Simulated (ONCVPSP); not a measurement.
**S (Z = 16): ONCV pseudisation with PBE, scalar-relativistic reference atom.**

ONCVPSP 4.0.1 input, shortened (lines: element, Z, core and valence counts, functional; n l f; lmax; l rc ep ncon nbas qcut; lloc lpopt rc5 dvloc0; l nproj debl; icmod fcfact rcfact), PBE, scalar-relativistic:

```
  S 16.00    3    2        4      upf
    1    0    2.00
    2    0    2.00
    2    1    6.00
    3    0    2.00
    3    1    4.00
    2
    0    1.05    0.00    4    8    7.10
    1    1.50    0.00    5    9    4.70
    2    1.30    0.05    4    8    8.60
    4    4    0.85    2.00
    0    3    2.40
    1    2    1.00
    2    2    0.90
    3    3.50    1.45
```

All-electron outer shells of the reference configuration (PBE, scalar-relativistic, ld1.x):

| shell | level (eV) | outermost node (bohr) | outermost maximum (bohr) |
| --- | --- | --- | --- |
| 2s | -211.71 | 0.13 | 0.39 |
| 2p | -156.51 | – | 0.33 |
| 3s | -17.26 | 0.60 | 1.40 |
| 3p | -7.01 | 0.58 | 1.61 |

Question: Does the generator finish with these settings?

Answer: No. ONCVPSP 4.0.1 stopped with "optimize: ERROR ps0norm > uunorm, code will stop": the continuity conditions at rc already need more norm inside rc than the all-electron wave has, so norm conservation cannot be met. It happened in the s channel.

Time and hardware: the ONCVPSP run behind this lasted 0.42 s of wall time on one thread (processor not recorded).
